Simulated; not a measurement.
# Loss of H2: C2H4FSi → C2H2FSi + H2

Species: C2H4FSi `[H]/[C]=C/[SiH2]F`, doublet; C2H2FSi `C#C[SiH]F`, doublet; H2, singlet. This is a balance of energies; it says nothing on the path, which may need atoms to shift.

Shapes, held fixed at every level: PBE0-D4/def2-TZVP. Flexible molecules stand in one conformer, not always the lowest. Programs: an electronic-structure code. The zero-point and thermal change to 298 K, harmonic and unscaled (PBE0-D4/def2-TZVP), is -15.4 kJ/mol.

```
                level                    kind  ΔH(298 K) (kJ/mol) core time (sum over the molecules)
     SPW92/def2-TZVPP                     LDA              +110.0                              8.5 s
    PBE-D4/def2-TZVPP                     GGA               +86.8                               16 s
  BHLYP-D4/def2-TZVPP           global hybrid              +108.6                               25 s
r2SCAN0-D4/def2-TZVPP           global hybrid              +110.4                               40 s
   wB97M-V/def2-TZVPP  range-separated hybrid               +96.6                               71 s
   wB97X-V/def2-TZVPP  range-separated hybrid              +105.3                               62 s
    B2PLYP/def2-TZVPP           double hybrid               +80.0                               35 s
```

B2PLYP/def2-TZVPP gives ΔH(298 K) = +80.0 kJ/mol; the levels span +80.0 to +110.4. The median of the levels is +105.3. No measured value is set beside it here. Spin contamination: C2H4FSi (⟨S²⟩ up to 0.92), C2H2FSi (⟨S²⟩ up to 0.82). Open shells run unrestricted. B2PLYP/def2-TZVPP lies outside the range of all other levels here, so it shouldn't be taken on trust. Core time is wall time times threads, on shared x86 and Arm servers, and rough.

Timing: 24 timed runs behind this (inputs of 2 to 8 atoms) needed 0.05 s to 2.3 min of wall time each (median 3.1 s), on 2 to 4 threads of Intel Xeon Platinum 8581C (where recorded). Of these: PBE-D4/def2-TZVPP single point (3 runs), 0.1 to 4.9 s each; r2SCAN0-D4/def2-TZVPP single point (3 runs), 0.15 to 13 s each; wB97M-V/def2-TZVPP single point (3 runs), 0.15 to 23 s each; PBE0-D4/def2-TZVP vibrational analysis (3 runs), 0.15 s to 2.3 min each. This isn't a like-for-like benchmark. Some hosts were shared, so the times are rough. The program was a development build.
